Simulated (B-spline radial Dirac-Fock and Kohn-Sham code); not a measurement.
# Core and valence levels of Md

System: the free mendelevium atom, configuration [Rn] 5f13 6d1 7s1 (an excited configuration); nuclear rms radius 5.8921 fm (A = 258).

Method: ΔSCF Dirac-Fock with Breit, self-energy and vacuum polarisation, finite nucleus, configuration average. Computed with a radial B-spline solver. Electron correlation is not included. Energies are counted from the vacuum level. Subshells whose hole state is unreliable or did not converge are left out.

All terms are in eV, carry their sign (relaxation lowers the binding energy) and add up to the binding energy; ⟨r⟩ is the mean radius of the orbital in the initial state.

| subshell | −ε (Koopmans) | relaxation | Breit | self-energy | vacuum polarisation | binding energy | ⟨r⟩ (bohr) |
| --- | --- | --- | --- | --- | --- | --- | --- |
| 1s | 146672.1 | -119.33 | -668.91 | -505.13 | 146.17 | 145524.9 | 0.012 |
| 2s | 28624.5 | -73.44 | -87.47 | -88.49 | 25.16 | 28400.3 | 0.049 |
| 2p1/2 | 27674.5 | -80.05 | -145.17 | -12.41 | 4.20 | 27441.1 | 0.039 |
| 2p3/2 | 21510.3 | -71.79 | -71.04 | -8.28 | -0.69 | 21358.5 | 0.050 |
| 3s | 7527.0 | -44.55 | -18.08 | -20.81 | 5.99 | 7449.5 | 0.127 |
| 3p1/2 | 7091.1 | -46.44 | -30.28 | -3.51 | 1.12 | 7012.0 | 0.119 |
| 3p3/2 | 5623.8 | -41.84 | -13.86 | -2.32 | -0.22 | 5565.5 | 0.139 |
| 3d3/2 | 4952.6 | -45.96 | -12.92 | 1.17 | -0.25 | 4894.6 | 0.120 |
| 3d5/2 | 4674.7 | -44.54 | -8.60 | 0.49 | -0.23 | 4621.9 | 0.126 |
| 4s | 2065.7 | -24.23 | -4.43 | -5.75 | 1.67 | 2033.0 | 0.274 |
| 4p1/2 | 1861.9 | -24.52 | -7.52 | -0.88 | 0.30 | 1829.3 | 0.271 |
| 4p3/2 | 1457.3 | -22.06 | -2.94 | -0.57 | -0.07 | 1431.7 | 0.309 |
| 4d3/2 | 1137.5 | -22.56 | -2.37 | 0.34 | -0.08 | 1112.9 | 0.303 |
| 4d5/2 | 1065.7 | -21.87 | -1.29 | 0.17 | -0.07 | 1042.7 | 0.314 |
| 5s | 493.1 | -12.61 | -1.09 | -1.54 | 0.45 | 478.3 | 0.561 |
| 5p1/2 | 406.6 | -12.23 | -1.79 | -0.21 | 0.07 | 392.4 | 0.578 |
| 5p3/2 | 302.0 | -10.63 | -0.58 | -0.12 | -0.02 | 290.6 | 0.657 |
| 5d3/2 | 173.6 | -9.64 | -0.35 | 0.09 | -0.02 | 163.7 | 0.719 |
| 5d5/2 | 157.6 | -9.15 | -0.12 | 0.06 | -0.02 | 148.4 | 0.747 |
| 5f | 13.58 | -6.20 | 0.11 | 0.05 | -0.01 | 7.52 | 1.088 |
| 6p1/2 | 45.99 | -4.03 | -0.28 | -0.03 | 0.01 | 41.66 | 1.383 |
| 6p3/2 | 28.65 | -3.05 | -0.06 | -0.01 | -0.01 | 25.53 | 1.675 |
| 6d | 2.41 | -0.15 | 0.00 | 0.01 | 0.00 | 2.27 | 4.949 |
| 7s | 6.35 | -0.67 | -0.01 | -0.02 | 0.01 | 5.66 | 3.983 |

For the deepest level, K (1s), the Breit terms make up -0.460 % of the binding energy, QED -0.247 % and orbital relaxation -0.082 %.
